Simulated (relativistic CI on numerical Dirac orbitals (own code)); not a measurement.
## Ra XX: sensitivity of the levels to the model

Base calculation: Dirac-Coulomb-Breit CI, orbitals from a KLI potential per configuration, QED by a radiative potential, unscaled Slater integrals.

CI space (outside the closed core [Kr] 4d10 4f14): 5s²5p⁶5d, 5s²5p⁶5f, 5s²5p⁵5d², 5s²5p⁶6s, 5s5p⁶5d², 5s²5p⁶5g, 5s²5p⁵5d5f, 5s²5p⁶6p, 5s²5p⁶6d, 5s5p⁶5d5f, 5s²5p⁵5d5g, 5s²5p⁵5d6s, 5s²5p⁶7s, 5p⁶5d³, 5p⁵5d⁴, 5p⁵5d³5f. Double excitations out of closed p, d and f shells are left out; levels of such configurations are missing from the list, as are those of other unlisted configurations, and high levels can miss mixing partners. These lack a partner that the ground configuration has and come out too high: 5s²5p⁵5d5g, 5s²5p⁵5d6s.

Variants: (1) one mean potential for all configurations. Shifts of the energy above 5s²5p⁶5d ²D3/2, in cm⁻¹, for the lowest level and the first level of each name with at least 55 % of one term (blank where a level changes its place among those of its configuration and J or its character, or is not in the variant):

| Level | Base | Δ(1) |
| --- | --- | --- |
| 5s²5p⁶5d ²D3/2 | 0 | 0 |
| 5s²5p⁶5d ²D5/2 | 61916 | -44 |
| 5s²5p⁵5d² ⁴D°1/2 | 679024 | -591 |
| 5s²5p⁵5d² ⁴G°9/2 | 744959 | -570 |
| 5s²5p⁶6s ²S1/2 | 818881 | -607 |
| 5s²5p⁵5d² ²P°1/2 | 842992 | -583 |
| 5s²5p⁵5d² ²P°3/2 | 889667 | -630 |
| 5s²5p⁶5f ²F°7/2 | 962771 | -687 |
| 5s²5p⁶5f ²F°5/2 | 965617 | -659 |
| 5s²5p⁶6p ²P°1/2 | 1015194 | -546 |
| 5s²5p⁶6p ²P°3/2 | 1153109 | -389 |
| 5s²5p⁶6d ²D3/2 | 1475205 | -20 |
| 5s²5p⁵5d6s ⁴P°1/2 | 1488845 | -588 |
| 5s²5p⁶6d ²D5/2 | 1501331 | -13 |
| 5s²5p⁵5d6s ⁴P°3/2 | 1506756 | -607 |
| 5s5p⁶5d² ⁴F3/2 | 1512596 | -649 |
| 5s²5p⁵5d6s ²P°1/2 | 1516025 | -524 |

At this charge energies of transitions that change n are usually good to better than 1 %, and those within a shell (Δn = 0) to a few per cent.

Ionisation energy from the two ground configurations alone: base 434.745 eV. The NIST ASD value (theoretical) is 435 eV.

LS names give the leading component of a level, which can be under half, so a name can repeat, a term be missing and a line seem to break the LS rules.

Of two timed runs behind this, the shorter took 1.4 s of wall time and the longer 2.9 s, on one thread of Intel Xeon Platinum 8375C (Ice Lake). The hosts were shared, so the times are rough.
